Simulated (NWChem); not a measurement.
# C$_{2}$H$_{4}$ClCu; SMILES of its parts C=C.[Cl][Cu]

```xyz
8

Cu     0.0000     0.0000    -0.0602
Cl     0.0000     0.0000     2.0389
C      0.0000     0.6852    -1.9881
C      0.0000    -0.6852    -1.9881
H     -0.9311     1.2538    -2.0876
H      0.9311     1.2538    -2.0876
H      0.9311    -1.2538    -2.0876
H     -0.9311    -1.2538    -2.0876
```
Atoms are numbered in this order, from 1.

Level: PBE0/def2-SVP (NWChem), optimised geometry, unscaled harmonic frequencies. 

Problem. List the harmonic frequencies with IR intensities, and the thermochemistry.

Solution. 
```csv
frequency (cm⁻¹),IR intensity (km/mol)
78,1.9
103,2.0
321,30.4
352,0.2
450,6.9
461,1.8
809,1.6
959,17.4
963,9.3
1003,0.0
1205,0.0
1312,11.3
1432,12.5
1602,7.2
3143,0.0
3153,4.1
3244,0.0
3261,0.9
```

```
Item                                                                               Result
-----------------------------------------------------------------------  ----------------
zero-point energy                                                           34.1 kcal/mol
thermal correction to the enthalpy at 298.15 K (with zero-point energy)     38.3 kcal/mol
heat capacity Cv                                                         18.1 cal/(mol K)
entropy at 298.15 K and 1 atm (symmetry number 2)                        76.7 cal/(mol K)
dipole moment                                                                      6.04 D
```

Rigid rotor and harmonic oscillator; modes under 100 cm⁻¹ make the entropy uncertain.
